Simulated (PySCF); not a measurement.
PySCF input (PW6B95/def2-TZVPD):

```python
from pyscf import gto, scf, dft

mol = gto.M(
    atom='''
    Cs   -0.00000000   -0.00000000   -1.77065809
    I     0.00000000    0.00000000    1.83747538
    ''',
    basis='def2-tzvpd',
    ecp='def2-tzvp',
    charge=-1,
    spin=1,
    symmetry='C2v',
    verbose=4,
)

mf = dft.UKS(mol, xc='pw6b95').density_fit(auxbasis='def2-universal-jkfit')
mf.grids.level = 3
mf.conv_tol = 1e-9
mf.max_cycle = 100
mf.max_memory = 1500
mf.kernel()
if not mf.converged:
    mf = mf.newton()
    mf.kernel(mf.make_rdm1())
mf.analyze()
```

From its output:

```
macro= 88  E= -318.146702890756  delta_E= 3.77293e-09  |g|= 0.000192261  1 KF 6 JK
macro= 89  E= -318.1467028788  delta_E= 1.19562e-08  |g|= 7.16784e-05  1 KF 9 JK
macro= 90  E= -318.146702616372  delta_E= 2.62427e-07  |g|= 8.62703e-05  1 KF 6 JK
macro= 91  E= -318.146702853887  delta_E= -2.37514e-07  |g|= 0.000401165  2 KF 9 JK
macro= 92  E= -318.146702833587  delta_E= 2.02994e-08  |g|= 0.000388183  2 KF 9 JK
macro= 93  E= -318.146702767315  delta_E= 6.62726e-08  |g|= 0.000295626  3 KF 14 JK
macro= 94  E= -318.146701351225  delta_E= 1.41609e-06  |g|= 0.000295859  1 KF 11 JK
macro= 95  E= -318.14670284541  delta_E= -1.49418e-06  |g|= 0.000196283  2 KF 8 JK
macro= 96  E= -318.146702935345  delta_E= -8.99356e-08  |g|= 0.00034878  2 KF 8 JK
macro= 97  E= -318.146702927996  delta_E= 7.34963e-09  |g|= 0.000504408  2 KF 7 JK
macro= 98  E= -318.146702920316  delta_E= 7.67966e-09  |g|= 0.000203115  1 KF 10 JK
macro= 99  E= -318.146702913407  delta_E= 6.90898e-09  |g|= 9.36655e-05  1 KF 7 JK
Canonicalize SCF orbitals
macro X = 100  E=-318.146702913407  |g|= 9.36655e-05  total 180 KF 860 JK
SCF not converged.
SCF energy = -318.146702913407 after 100 cycles  <S^2> = 0.75006586  2S+1 = 2.0000659
**** SCF Summaries ****
Total Energy =                        -318.146702913407012
Nuclear Repulsion Energy =              32.999021085824751
One-electron Energy =                 -623.741436622365995
Two-electron Energy =                  272.595712623134204
Two-electron Coulomb Energy =          298.335589039011609
```

Convergence was not reached.
